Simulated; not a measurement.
Gas-phase electronic energies from the program, PBE0-D4/def2-TZVP geometries. CCSD(T)/CBS is the MP2 limit (def2-TZVPP, def2-QZVPP) plus CCSD(T) − MP2 in def2-TZVPP, frozen cores. DFT in def2-TZVPP. Elements past krypton have def2 core potentials. For Se, Sn outer-core shells are correlated without core-valence functions, which leaves a few kJ/mol of doubt a bond. Scalar relativity is left out up to krypton. One conformer a species, not always the lowest.

`CC[SiH2][SnH3]` + `C[SeH]` → `C[Se][SnH3]` + `CC[SiH3]`  (cleavage of the Sn–Si bond)

```csv
level,ΔE (kcal/mol),difference from CCSD(T)/CBS
r2SCAN-D4,-10.6,0.8
PBE0-D4,-9.7,1.7
ωB97M-V,-10.9,0.5
PBE,-9.4,2.0
r2SCAN,-10.8,0.6
PBE0,-10.0,1.4
SCS-MP2/def2-TZVPP,-11.9,-0.5
HF/def2-QZVPP,-14.6,-3.2
HF/CBS(def2),-14.6,-3.2
CCSD/CBS(def2),-11.6,-0.2
CCSD(T)/CBS,-11.4,0
```

Largest T1 diagnostic among the species: 0.012.

In def2-TZVPP, CCSD(T) changes the Hartree–Fock value by +4.2 kcal/mol (the triples alone add +0.2 kcal/mol) and MP2 changes it by +3.0 kcal/mol.

CCSD(T)/CBS has its own doubt, a few kJ/mol and more with outer-core shells, so smaller differences from it don't rank the levels.

Wall times of runs on species here: PBE0-D4/def2-TZVP vibrational analysis (3 runs), 43 s to 1.9 min each. They ran on 2 to 4 threads of Arm Neoverse V1 (where recorded). Some shared hosts; development build.
